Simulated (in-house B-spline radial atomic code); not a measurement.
Inner levels of nobelium as electrons are removed. A shift is the extra binding of the orbital against the neutral atom ([Rn] 5f14 7s2). The density at the nucleus is averaged over the nuclear charge. Computed with a radial B-spline atomic code at the basis-set limit: Dirac-Hartree-Fock, jj configuration that fills j = l - 1/2 first, finite nuclei.

A number in brackets counts the electrons of a j subshell.

```json
{"ion": "No49+", "configuration": "[Kr] 4d10 4f5/2(6) 4f7/2(1)", "shift of 4s1/2 (eV)": "2001.4", "shift of 3d5/2 (eV)": "2155.28", "shift of 4p1/2 (eV)": "2011.65", "radius of 4s1/2 (bohr)": "0.26158", "radius of 3d5/2 (bohr)": "0.12286", "radius of 4p1/2 (bohr)": "0.25727", "Σ<r²> (bohr²)": "2.5202", "change of density at nucleus (bohr⁻³)": "-29955.4"}
{"ion": "No50+", "configuration": "[Kr] 4d10 4f5/2(6)", "shift of 4s1/2 (eV)": "2085.16", "shift of 3d5/2 (eV)": "2252.94", "shift of 4p1/2 (eV)": "2096.66", "radius of 4s1/2 (bohr)": "0.26075", "radius of 3d5/2 (bohr)": "0.12275", "radius of 4p1/2 (bohr)": "0.25635", "Σ<r²> (bohr²)": "2.415", "change of density at nucleus (bohr⁻³)": "-28516.7"}
{"ion": "No51+", "configuration": "[Kr] 4d10 4f5/2(5)", "shift of 4s1/2 (eV)": "2170.33", "shift of 3d5/2 (eV)": "2355.67", "shift of 4p1/2 (eV)": "2180.69", "radius of 4s1/2 (bohr)": "0.25989", "radius of 3d5/2 (bohr)": "0.12266", "radius of 4p1/2 (bohr)": "0.25543", "Σ<r²> (bohr²)": "2.3148", "change of density at nucleus (bohr⁻³)": "-26959.1"}
{"ion": "No52+", "configuration": "[Kr] 4d10 4f5/2(4)", "shift of 4s1/2 (eV)": "2256.32", "shift of 3d5/2 (eV)": "2459.74", "shift of 4p1/2 (eV)": "2265.54", "radius of 4s1/2 (bohr)": "0.25903", "radius of 3d5/2 (bohr)": "0.12257", "radius of 4p1/2 (bohr)": "0.25451", "Σ<r²> (bohr²)": "2.2174", "change of density at nucleus (bohr⁻³)": "-25360"}
{"ion": "No53+", "configuration": "[Kr] 4d10 4f5/2(3)", "shift of 4s1/2 (eV)": "2343.11", "shift of 3d5/2 (eV)": "2565.17", "shift of 4p1/2 (eV)": "2351.23", "radius of 4s1/2 (bohr)": "0.25816", "radius of 3d5/2 (bohr)": "0.12248", "radius of 4p1/2 (bohr)": "0.25359", "Σ<r²> (bohr²)": "2.1227", "change of density at nucleus (bohr⁻³)": "-23719.3"}
{"ion": "No54+", "configuration": "[Kr] 4d10 4f5/2(2)", "shift of 4s1/2 (eV)": "2430.7", "shift of 3d5/2 (eV)": "2671.94", "shift of 4p1/2 (eV)": "2437.74", "radius of 4s1/2 (bohr)": "0.25729", "radius of 3d5/2 (bohr)": "0.12238", "radius of 4p1/2 (bohr)": "0.25266", "Σ<r²> (bohr²)": "2.0306", "change of density at nucleus (bohr⁻³)": "-22037.1"}
{"ion": "No55+", "configuration": "[Kr] 4d10 4f5/2(1)", "shift of 4s1/2 (eV)": "2519.09", "shift of 3d5/2 (eV)": "2780.05", "shift of 4p1/2 (eV)": "2525.07", "radius of 4s1/2 (bohr)": "0.25642", "radius of 3d5/2 (bohr)": "0.12228", "radius of 4p1/2 (bohr)": "0.25173", "Σ<r²> (bohr²)": "1.941", "change of density at nucleus (bohr⁻³)": "-20313.4"}
{"ion": "No56+", "configuration": "[Kr] 4d10", "shift of 4s1/2 (eV)": "2608.26", "shift of 3d5/2 (eV)": "2889.49", "shift of 4p1/2 (eV)": "2613.21", "radius of 4s1/2 (bohr)": "0.25554", "radius of 3d5/2 (bohr)": "0.12217", "radius of 4p1/2 (bohr)": "0.25081", "Σ<r²> (bohr²)": "1.8538", "change of density at nucleus (bohr⁻³)": "-18547.7"}
```

Cost: 9 timed runs behind this took 0.42 to 2.5 s of wall time each (median 0.59 s), on one thread (processor not recorded).
